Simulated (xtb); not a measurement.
Pb(OH)(OMe) (CH4O2Pb), SMILES C[O][Pb][OH] (connectivity only; charge and spin as stated), neutral, multiplicity 1. All values are semi-empirical tight-binding results from xtb (GFN2-xTB unless named), good for trends rather than for accurate numbers. The structure is a stationary point at GFN2-xTB. Other conformers were not sampled.

The geometry has at least one imaginary mode, so it is a saddle point at that level.

For metal compounds this method's bond lengths and energies can be far off.

Computed properties:
| Quantity | Result |
|---|---|
| orbital gap | 3.38 eV |
